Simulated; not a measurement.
Species: He+. Configuration: 1s1. Method: scalar-relativistic Kohn-Sham, OLYP, spin-polarised, spherical densities, finite nucleus; open shells are filled with parallel spins first; Gaussian nuclear charge, rms radius 1.6755 fm; computed with a radial shooting solver on a logarithmic mesh with Libxc functionals.

Radial electron density D(r) = 4 pi r^2 rho(r):

r (bohr),D(r) (e/bohr)
0.04246,0.04929
0.04943,0.06495
0.05755,0.08518
0.067,0.1111
0.07799,0.1441
0.0908,0.1854
0.1057,0.2365
0.1231,0.2988
0.1433,0.3732
0.1668,0.4599
0.1942,0.5579
0.226,0.6646
0.2631,0.7752
0.3063,0.8823
0.3566,0.9759
0.4151,1.044
0.4833,1.076
0.5626,1.059
0.655,0.9901
0.7625,0.8710
0.8877,0.7141
1.033,0.5399
1.203,0.3728
1.401,0.2329
1.63,0.1302
1.898,0.06402
2.21,0.02701
2.572,0.009455
2.995,0.002652

D(r) has 1 maximum, at r = 0.495 bohr.

Run time: the calculation behind this took 0.06 s (wall time) on one thread of Arm Neoverse N1. The host was shared with other jobs, which can slow a run.
